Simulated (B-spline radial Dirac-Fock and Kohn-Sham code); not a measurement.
Two-hole binding energies of Fm⁴⁺

System: fermium as Fm⁴⁺, 1s2 2s2 2p6 3s2 3p6 3d10 4s2 4p6 4d10 4f14 5s2 5p6 5d10 5f10 6s2 6p6.

Level of theory: Dirac-Fock (average of configuration) total-energy differences with a finite nucleus, the Breit interaction including its frequency dependence, and self-energy and vacuum-polarisation corrections; a B-spline atomic structure program. U is the two-hole binding energy less the two single-hole energies, the effective repulsion of the holes after relaxation. Each two-hole energy is an average over J within one jj subconfiguration.

| holes | E(a) (eV) | E(b) (eV) | E(ab) (eV) | U (eV) |
| --- | --- | --- | --- | --- |
| 1s⁻¹ 2p3/2⁻¹ | 141975.6 | 20923.4 | 163399.9 | 500.9 |
| 1s⁻¹ 3p1/2⁻¹ | 141975.6 | 6842.7 | 149047.4 | 229.1 |
| 1s⁻¹ 3p3/2⁻¹ | 141975.6 | 5472.8 | 147615.9 | 167.6 |
| 2p1/2⁻² | 26697.9 | 26697.9 | 53905.7 | 509.8 |
| 2s⁻¹ 2p3/2⁻¹ | 27641.5 | 20923.4 | 48877.4 | 312.6 |
| 2s⁻¹ 3p3/2⁻¹ | 27641.5 | 5472.8 | 33252.3 | 138.1 |
| 3p3/2⁻² | 5472.8 | 5472.8 | 11041.9 | 96.3 |
| 3d3/2⁻¹ 3d5/2⁻¹ | 4812.1 | 4551.8 | 9479.4 | 115.5 |
| 3d5/2⁻² | 4551.8 | 4551.8 | 9215.2 | 111.6 |
| 4d3/2⁻¹ 4d5/2⁻¹ | 1128.8 | 1062.2 | 2234.1 | 43.0 |
| 4d5/2⁻² | 1062.2 | 1062.2 | 2166.4 | 41.9 |
| 4f5/2⁻¹ 4f7/2⁻¹ | 648.6 | 630.7 | ? | ? |
| 5p1/2⁻¹ 5p3/2⁻¹ | 430.1 | 334.4 | 788.4 | 23.9 |
| 5p3/2⁻² | 334.4 | 334.4 | 692.4 | 23.6 |

Question: Give the missing two-hole energy and U.

Answer: E(ab) = 1324.9 eV and U = 45.7 eV.

Run: 110 s of CPU time on 1 thread of Neoverse-N1 (shared host), peak memory 0.66 GiB.

Values without a named source are computed, but for edge energies of neutral atoms, which are taken from tables.
